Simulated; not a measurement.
Cm18+, 78 electrons, occupied as [Xe] 4f14 5d10. All-electron calculation, Dirac Kohn-Sham, exchange-only PBE, spin-unpolarised, spherical densities, finite nucleus; Fermi nuclear charge, rms radius 5.8153 fm. Program: a radial shooting solver on a logarithmic mesh with Libxc functionals.

Normalised radial functions P(r) = r R(r) (large component), r in bohr:

```
   r/bohr * 5p1/2, o 5p3/2, + 5d3/2 (the largest magnitude, 1.51, reaches the edge; | marks zero, & curves that meet)
0.0005973                             &
 0.000891                             &*
 0.001329                             &*
 0.001983                             &*
 0.002982                             & *
 0.004449                             +o *
 0.006637                             + o *
 0.009901                             +  o *
  0.01489                             |+   o *
  0.02221                             | +    o*
  0.03314                             |   + * o
  0.04943                             *   o  +
  0.07434                    *   o    |         +
   0.1109                  o*         |      +
   0.1654                        +    o     *
   0.2468               +             |              o*
   0.3712                        * +  |  o
   0.5537  *   o                      |                   +
    0.826       o   *                 |                      +
    1.232                       o *   |        +
    1.853                             &+
```

5p1/2: eigenvalue -641.36 eV, 3 radial nodes at r = 0.0488, 0.146, 0.347 bohr, <r> = 0.623 bohr, 90 % of the charge inside 0.881 bohr. 5p3/2: eigenvalue -563.67 eV, 3 radial nodes at r = 0.0592, 0.167, 0.390 bohr, <r> = 0.692 bohr, 90 % of the charge inside 0.976 bohr. 5d3/2: eigenvalue -457.18 eV, 2 radial nodes at r = 0.144, 0.389 bohr, <r> = 0.743 bohr, 90 % of the charge inside 1.06 bohr.

Cost: the calculation behind this took 0.14 s on one thread (processor not recorded).
